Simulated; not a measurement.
All-electron atom: the caesium ion Cs37+ in [Ar] (the NIST ground configuration).

Calculated with a radial shooting solver on a logarithmic mesh with Libxc functionals: Dirac Kohn-Sham, PBE, spin-unpolarised, spherical densities, finite nucleus; Fermi nuclear charge, rms radius 4.8041 fm.

Energy parts (hartree):
total: -6692.7344
kinetic: 7192.6683
electron-nucleus: -14795.3628
Hartree: 1033.4370
exchange-correlation: -123.4769

Orbitals (lengths in bohr, moments of r in powers of bohr; r(max) is where P^2 peaks):
| orbital | occ. | eigenvalue (hartree) | <1/r> | r(max) | <r^2> |
|---|---|---|---|---|---|
| 1s1/2 | 2 | -1390.006 | 59.39 | 0.01678 | 0.0009251 |
| 2s1/2 | 2 | -279.7989 | 14.06 | 0.09463 | 0.01445 |
| 2p1/2 | 2 | -268.3067 | 14.00 | 0.07242 | 0.01063 |
| 2p3/2 | 4 | -255.1404 | 12.84 | 0.07731 | 0.01184 |
| 3s1/2 | 2 | -104.7032 | 5.542 | 0.2581 | 0.08541 |
| 3p1/2 | 2 | -100.4057 | 5.474 | 0.2431 | 0.07854 |
| 3p3/2 | 4 | -97.24361 | 5.175 | 0.2522 | 0.08382 |
| 3d3/2 | 0 | -90.82876 | 5.052 | 0.1978 | 0.06383 |
| 3d5/2 | 0 | -90.08587 | 4.975 | 0.2003 | 0.06522 |
| 4s1/2 | 0 | -53.79483 | 2.866 | 0.5243 | 0.3067 |

The highest occupied level is 3p3/2 at -2646.1 eV. The electron density at the nucleus is 2.967e+05 e/bohr^3. The density falls to 0.001 e/bohr^3 at r = 0.80 bohr.

The calculation behind this took 0.09 s on one thread (processor not recorded).
